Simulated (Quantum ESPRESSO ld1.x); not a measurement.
The nobelium ion No+, configuration [Rn] 5f14 7s0.5 6d0.5 (fractional occupations, a model configuration). Calculated with ld1.x of Quantum ESPRESSO 7.5: Dirac Kohn-Sham, BLYP, spin-unpolarised, spherical densities, point nucleus; open shells fill j = l - 1/2 first.

X-ray form factor f0, the Fourier transform of the density (f0(0) = 101):

| sin(theta)/lambda (1/angstrom) | f0 (electrons) |
|---|---|
| 0.05 | 99.852 |
| 0.1 | 96.789 |
| 0.15 | 92.555 |
| 0.2 | 87.753 |
| 0.25 | 82.789 |
| 0.3 | 77.936 |
| 0.4 | 69.146 |
| 0.5 | 61.842 |
| 0.6 | 55.860 |
| 0.8 | 46.754 |
| 1 | 40.137 |
| 1.25 | 33.890 |
| 1.5 | 28.875 |
| 2 | 21.152 |

Time and hardware: the calculation behind this took 1.1 s of wall time on one thread (processor not recorded).
